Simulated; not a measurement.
Reaction (ligand exchange at a B–N bond): `NBN` + `N=CO` → `N=COBN` + NH₃

Isolated molecules relaxed with PBE0-D4/def2-TZVP; ΔE leaves out vibrations. CBS: MP2 limit from def2 TZ/QZ plus the TZ coupled-cluster correction, frozen cores. This one scheme is used for every species. DFT in def2-TZVPP. B3LYP here is the variant with VWN-RPA as its local correlation; programs differ in this. HSE06 is defined as in plane-wave codes. One conformer a species, not always the lowest.

| level | ΔE (kJ/mol) | difference from CCSD(T)/CBS |
| --- | --- | --- |
| LDA (SPW92) | -7.8 | 7.3 |
| revPBE-D4 | -9.6 | 5.5 |
| BLYP-D4 | -13.1 | 2.0 |
| r2SCAN-D4 | -9.6 | 5.5 |
| B97M-V | -14.4 | 0.7 |
| PBE0-D4 | -8.2 | 6.9 |
| B3LYP-D4 | -12.8 | 2.3 |
| r2SCANh-D4 | -9.6 | 5.5 |
| r2SCAN0-D4 | -9.8 | 5.3 |
| HSE06-D4 | -7.9 | 7.2 |
| BHLYP-D4 | -13.9 | 1.2 |
| CAM-B3LYP-D4 | -11.8 | 3.3 |
| ωB97X-V | -10.8 | 4.3 |
| ωB97M-V | -10.8 | 4.3 |
| B2PLYP | -10.9 | 4.2 |
| PBE-QIDH | -9.7 | 5.4 |
| PBE | -4.2 | 10.9 |
| revPBE | -1.6 | 13.5 |
| BLYP | -6.4 | 8.7 |
| r2SCAN | -8.6 | 6.5 |
| PBE0 | -5.3 | 9.8 |
| B3LYP | -7.6 | 7.5 |
| r2SCANh | -8.6 | 6.5 |
| r2SCAN0 | -8.6 | 6.5 |
| HSE06 | -5.2 | 9.9 |
| BHLYP | -10.0 | 5.1 |
| CAM-B3LYP | -8.8 | 6.3 |
| LC-ωPBE | -3.6 | 11.5 |
| RPA@PBE/def2-TZVPP | -16.8 | -1.7 |
| MP2/def2-SVP | -14.3 | 0.8 |
| CCSD/def2-SVP | -14.8 | 0.3 |
| CCSD(T)/def2-SVP | -16.8 | -1.7 |
| MP2/def2-TZVPP | -13.8 | 1.3 |
| CCSD/def2-TZVPP | -14.0 | 1.1 |
| CCSD(T)/def2-TZVPP | -15.6 | -0.5 |
| MP2/def2-QZVPP | -13.5 | 1.6 |
| SCS-MP2/def2-QZVPP | -13.3 | 1.8 |
| HF/CBS(def2) | -10.6 | 4.5 |
| MP2/CBS(def2) | -13.2 | 1.9 |
| CCSD/CBS(def2) | -13.5 | 1.6 |
| CCSD(T)/CBS | -15.1 | 0 |

Question: What do rigid-rotor, harmonic-oscillator terms from PBE0-D4/def2-TZVP frequencies (298.15 K, 1 bar) make of the CCSD(T)/CBS value? (Estimate.)

Answer: Computed: ΔZPE = -1.9 kJ/mol, ΔH = -15.5 kJ/mol, ΔS = -15 J/(mol·K), ΔG = -11.0 kJ/mol.

Largest T1 diagnostic among the species: 0.014.

The D4 term adds −5.1 kJ/mol with B3LYP and −2.9 kJ/mol with PBE0; it sums over pairs of atoms, weighted by their polarisabilities, and B3LYP, whose exchange is more repulsive, gets the larger term. From BLYP to BHLYP (50 % exact exchange), in def2-TZVPP and without D4, ΔE moves by −3.6 kJ/mol.

CCSD(T)/CBS has its own doubt, a few kJ/mol and more with outer-core shells, so smaller differences from it don't rank the levels.

Wall-clock times of runs on species here (4 to 10 atoms): LC-wPBE/def2-TZVPP single point (3 runs), 0.75 to 3.4 s each; PBE0-D4/def2-TZVPP single point (4 runs), 0.46 to 3.4 s each; B3LYP-D4/def2-TZVPP single point (4 runs), 0.83 to 5.5 s each; r2SCAN-D4/def2-TZVPP single point (4 runs), 1.4 to 7 s each; PBE0-D4/def2-TZVP relaxation (4 runs), 2.4 to 41 s each; CCSD(T)/def2-QZVPP single point (2 runs), 10 s to 9.2 min each. They ran on 2 threads of various AMD EPYC and Arm Neoverse processors (where recorded). Some hosts were shared, so the times are rough. The program was a development build.
